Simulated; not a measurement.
Polarisability of the polonium ion Po4+, [Hg], at imaginary frequency. Method: scalar-relativistic Kohn-Sham, LDA (Slater exchange, Perdew-Wang correlation), spin-polarised, spherical densities, finite nucleus; Fermi nuclear charge, rms radius 5.5628 fm; computed with a radial shooting solver on a logarithmic mesh with Libxc functionals. Response by self-consistent Sternheimer equations with the Hartree and adiabatic LDA kernel, the relativistic mass of each level held fixed and spin-orbit coupling left out.

| w (hartree) | alpha1(iw) (bohr^3) | alpha2(iw) (bohr^5) |
|---|---|---|
| 0.00266 | 7.149 | 16.05 |
| 0.0143 | 7.147 | 16.05 |
| 0.0360 | 7.133 | 16.04 |
| 0.0697 | 7.090 | 16.00 |
| 0.118 | 6.982 | 15.91 |
| 0.186 | 6.755 | 15.70 |
| 0.280 | 6.335 | 15.27 |
| 0.413 | 5.662 | 14.47 |
| 0.605 | 4.753 | 13.05 |
| 0.892 | 3.726 | 10.85 |
| 1.35 | 2.719 | 7.998 |
| 2.12 | 1.788 | 5.059 |
| 3.59 | 0.9723 | 2.633 |
| 6.94 | 0.3859 | 0.9925 |
| 17.5 | 0.09571 | 0.1978 |

Static values: alpha1 = 7.149 bohr^3 (1.059 angstrom^3; uncoupled 13.38), alpha2 = 16.05 bohr^5, alpha3 = 87.13 bohr^7.

Timing: the run behind this took 1.5 s of wall time on one thread (processor not recorded).
